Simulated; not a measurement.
Candidate structures and what became of them. [W(O)F3]+, drawn as [O]=[W+]([F])([F])[F]. Multiplicity 1 throughout.

Atoms are numbered as in this geometry, which each start damages in one way:

```xyz
5

W      0.0536     0.0283    -0.0656
O      1.0853     0.5730    -1.2630
F      0.8808    -0.8994     1.2177
F     -1.2288    -1.0559    -0.6715
F     -0.7909     1.3540     0.7824
```
Charge +1, spin multiplicity 1.

Calculation: B3LYP (VWN5)/def2-TZVP with def2 ECPs, restricted.

```
                            start  first stationary point  final structure  point group  ΔE (kcal/mol)
-  ------------------------------  ----------------------  ---------------  -----------  -------------
A   bond W1-F5 stretched by 1.4 A                 minimum       same bonds          C3v            0.0
B  all coordinates scaled by 0.88                 minimum       same bonds          C3v            0.0
C   bond W1-O2 stretched by 1.4 A                 minimum       same bonds          C3v            0.0
```

ΔE is the electronic energy of the final structure above the lowest one found. Bonds are judged by distance (1.2 times the sum of covalent radii, 1.32 for bridging hydrogen, 1.5 where pieces are held stiffly; atoms across a flat four-ring of two O, N, S or halogen bridges, and doubly bridged s-block atoms, are not joined). These are local relaxations, not a global search.
Spin–orbit coupling is left out, which matters for heavy atoms.
